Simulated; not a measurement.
Species: fluoride with 2 HF, H₂F₃, net charge -1, singlet state. It need not be the lowest isomer of its formula. 
Geometry from a B3LYP-D3(BJ)/def2-TZVP optimisation:
```xyz
5

F      0.0970    -0.2137    -0.6592
F      1.9022    -0.5128     0.8275
H      1.1183    -0.3785     0.1986
F     -2.0018     0.7322    -0.1507
H     -1.0951     0.3274    -0.3560
```
Charge -1, spin multiplicity 1.

Basis-set convergence of Hartree-Fock and MP2 correlation energies (hartree) with the program. Correlated levels leave the core frozen unless marked. No spin-orbit coupling. No relativistic terms. This anion needs diffuse functions, which these sets lack.

```tsv
basis	functions	E(HF)	E(corr, MP2)
cc-pVDZ	-	-299.54615	-0.61063
cc-pVTZ	118	-299.66473	-0.83096
cc-pVQZ	225	(withheld)	(withheld)
```

Problem. Some entries are withheld; supply them.

Solution. 
- cc-pVQZ, E(HF): -299.69616
- cc-pVQZ, E(corr, MP2): -0.91297
